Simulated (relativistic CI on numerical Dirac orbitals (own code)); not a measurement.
# Charge states of protactinium

Calculated at this level of theory: Dirac-Coulomb-Breit CI, separate exchange-only KLI orbitals for each configuration, model QED, valence Slater integrals scaled by 0.9 (own radial code, finite nucleus).

Each species is treated in one configuration, given outside its closed core. Radial values are for the open shell of highest l, unscaled and averaged over j; ζ includes the Breit term. Labels give the leading LS character, summed over repeated terms.

```csv
Ion,Configuration,Its lowest level,LS weight (%),⟨r⟩ (bohr),⟨r²⟩ (bohr²),g_J,g√(J(J+1)),ζ (cm⁻¹)
Pa⁷²⁺,3d,2D_3/2,100,0.1283,0.01903,0.779,1.51,652000
Pa⁷³⁺,3s2 3p6,1S_0,100,,,,0.00,
Pa⁷⁴⁺,3s2 3p5,2P°_3/2,100,0.1412,0.02324,1.312,2.54,5.197e+06
Pa⁷⁵⁺,3s2 3p4,3P_2,67,0.1407,0.02305,1.316,3.22,5.244e+06
Pa⁷⁶⁺,3s2 3p3,J = 3/2 (mixed),49,0.1401,0.02287,1.320,2.56,5.291e+06
Pa⁷⁷⁺,3s2 3p2,?,?,?,?,?,?,?
Pa⁷⁸⁺,3s2 3p,2P°_1/2,100,0.139,0.02251,0.635,0.55,5.387e+06
Pa⁷⁹⁺,3s2,1S_0,100,,,,0.00,
Pa⁸⁰⁺,3s,2S_1/2,100,0.1381,0.02191,1.970,1.71,
Pa⁸¹⁺,2s2 2p6,1S_0,100,,,,0.00,
Pa⁸²⁺,2s2 2p5,2P°_3/2,100,0.05205,0.003345,1.279,2.48,1.994e+07
Pa⁸³⁺,2s2 2p4,3P_2,67,0.05178,0.003308,1.281,3.14,2.017e+07
Pa⁸⁴⁺,2s2 2p3,J = 3/2 (mixed),49,0.05151,0.003273,1.284,2.49,2.041e+07
Pa⁸⁵⁺,2s2 2p2,3P_0,67,0.05124,0.003238,,0.00,2.064e+07
Pa⁸⁶⁺,2s2 2p,2P°_1/2,100,0.05098,0.003204,0.583,0.51,2.088e+07
Pa⁸⁷⁺,2s2,1S_0,100,,,,0.00,
Pa⁸⁸⁺,2s,2S_1/2,100,0.0552,0.003666,1.918,1.66,
Pa⁸⁹⁺,1s2,1S_0,100,,,,0.00,
```

Q: Fill in the row of Pa⁷⁷⁺.

A: Its lowest level 3P_0; LS weight (%) 68; ⟨r⟩ (bohr) 0.1395; ⟨r²⟩ (bohr²) 0.02269; g√(J(J+1)) 0.00; ζ (cm⁻¹) 5.339e+06.

Cost: 18 timed runs behind this took 0.03 to 0.07 s of wall time each (median 0.04 s), on one thread (processor not recorded).
